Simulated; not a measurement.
Species: Pt. Configuration: [Xe] 4f14 5d7 6s1 6d2 (not the ground configuration).

Calculated with a radial shooting solver on a logarithmic mesh with Libxc functionals: scalar-relativistic Kohn-Sham, AM05, spin-unpolarised, spherical densities, point nucleus.

Energy parts (hartree):
part                       energy
total                 -18402.7214
kinetic                20525.4822
electron-nucleus      -45702.5171
Hartree                 7117.9943
exchange-correlation    -343.6808

Orbitals (lengths in bohr, moments of r in powers of bohr; r(max) is where P^2 peaks; r(90%) holds 90 % of the orbital's charge):
| orbital | occ. | eigenvalue (hartree) | <1/r> | r(90%) | r(max) |
|---|---|---|---|---|---|
| 1s | 2 | -2880.976 | 93.96 | 0.0313 | 0.01062 |
| 2s | 2 | -506.6414 | 22.02 | 0.112 | 0.06125 |
| 2p | 6 | -439.2225 | 19.66 | 0.106 | 0.05060 |
| 3s | 2 | -119.4365 | 8.158 | 0.275 | 0.1727 |
| 3p | 6 | -99.80955 | 7.461 | 0.282 | 0.1718 |
| 3d | 10 | -78.52362 | 7.030 | 0.264 | 0.1398 |
| 4s | 2 | -26.09659 | 3.493 | 0.596 | 0.3899 |
| 4p | 6 | -19.65958 | 3.157 | 0.642 | 0.4102 |
| 4d | 10 | -11.84832 | 2.826 | 0.700 | 0.4182 |
| 4f | 14 | -3.16171 | 2.391 | 0.832 | 0.3845 |
| 5s | 2 | -4.31713 | 1.425 | 1.36 | 0.8677 |
| 5p | 6 | -2.61930 | 1.211 | 1.59 | 0.9750 |
| 5d | 7 | -0.72006 | 0.8572 | 2.33 | 1.232 |
| 6s | 1 | -0.54319 | 0.5171 | 3.58 | 2.162 |
| 6p | 0 | -0.25353 | 0.3853 | 4.93 | 2.747 |
| 6d | 2 | -0.04295 | 0.1756 | 10.4 | 6.012 |
| 7s | 0 | -0.09298 | 0.1866 | 9.40 | 6.019 |

The highest occupied level is 6d at -1.169 eV. The configuration is held as typed, so some empty levels lie below it. Summed over all electrons, <r^2> = 156.5 bohr^2, which gives a Langevin (diamagnetic) susceptibility term of -124 x 10^-6 cm^3/mol.

Run on one thread of a shared host, so times are rough (Arm Neoverse N1): 0.28 s of CPU time, 0.28 s wall, 16 iterations on 2728 mesh points.
